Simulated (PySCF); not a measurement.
Level of theory: B3LYP-D3(BJ)/def2-TZVP // B3LYP-D3(BJ)/def2-SVP run with PySCF 2.14.0. All species are isolated molecules in the gas phase. One relaxed conformer stands for a flexible species; it need not be the lowest. B3LYP has the VWN-RPA correlation part, as in Gaussian. Excitations are Tamm–Dancoff values on a coarser integration grid. The basis has no diffuse functions, so Rydberg states are missing or too high.

Reference species: [B(CH3)3(O(CH3)2)] (neutral, multiplicity 1).

```yaml
HOMO: -7.46 eV
T1 excitation (TDA): 7.00 eV
```

Changed species: [B(CH3)3(CH3OH)] (adduct with CH3OH; the reference has adduct with O(CH3)2).

### Question
What does the change do to the HOMO and T1 excitation (TDA)?

### Answer
the HOMO hardly moves; the T1 excitation (TDA) decreases by 0.60 eV, to 6.40 eV.
